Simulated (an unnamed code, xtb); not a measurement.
## Relative energy of two structures of CHFGeSi

Structure I is a singlet given by its coordinates and structure II is a singlet given by its coordinates. Both are isolated molecules in the gas phase, relaxed with B3LYP/6-31G*.

I (Å):

```csv
atom,x (Å),y (Å),z (Å)
C,1.1284,0.1551,-0.6290
F,-0.0203,1.1343,1.3967
Ge,-0.6782,-0.0759,-0.2948
Si,1.6520,1.1568,0.7825
H,1.7246,-0.2161,-1.4594
```

Close contacts (Å): C1–Ge3 1.85, C1–Si4 1.81, F2–Ge3 2.18, F2–Si4 1.78, Ge3–Si4 2.85, C1–H5 1.09.

II (Å):

```xyz
5

C     0.1610    1.0746   -0.5591
F    -1.0080   -0.0980    1.5554
Ge    1.2978    1.5119   -1.8877
Si    0.3746   -0.3008    0.7001
H    -0.7714    1.6381   -0.4240
```

Close contacts (Å): C1–Ge3 1.80, C1–Si4 1.88, F2–Si4 1.64, C1–H5 1.10.

Q: Estimate which is lower in electronic energy at CCSD(T)/def2-TZVP, and by roughly how much.

A: The CCSD(T)/def2-TZVP calculation puts structure I lower, by 3.2 kcal/mol.

How the difference moves with the method:

| level | geometry | E(II) − E(I) (kcal/mol) | departure from the last row (kcal/mol) | job, with rough time for the two |
| --- | --- | --- | --- | --- |
| B3LYP/6-31G* | B3LYP/6-31G* | +5.3 | +2.1 | optimisation, 85 s |
| HF/def2-TZVP | B3LYP/6-31G* | +1.5 | −1.7 | part of the CCSD(T) run |
| MP2/def2-TZVP | B3LYP/6-31G* | +4.1 | +0.9 | part of the CCSD(T) run |
| CCSD(T)/def2-TZVP | B3LYP/6-31G* | +3.2 |  | single point, 2.9 min |

None of the levels shown reverses the order. The largest departure from CCSD(T)/def2-TZVP is that of B3LYP/6-31G*, 2.1 kcal/mol. Levels run at GFN2-xTB geometries aren't shown.

With harmonic frequencies from B3LYP/6-31G* (ideal gas, rigid rotor, one conformer each, 200 K, 1 atm): the zero-point term adds −0.5 kcal/mol; ΔH is +2.8 and ΔG +2.6 kcal/mol.

The correlated steps freeze 16 core orbitals; the filled d shell of Ge is correlated, in a basis made for valence electrons. Programs: unnamed code; the last row on 1 thread of AMD EPYC 7R43 64-Core Processor (Zen 3) on a shared host.

Time and hardware: 12 timed runs behind this (inputs of 5 atoms) took 0.22 to 95 s of wall time each (median 20 s), on one thread of AMD EPYC 7R43 (Zen 3). The machines were shared, and the unnamed code was a development build.
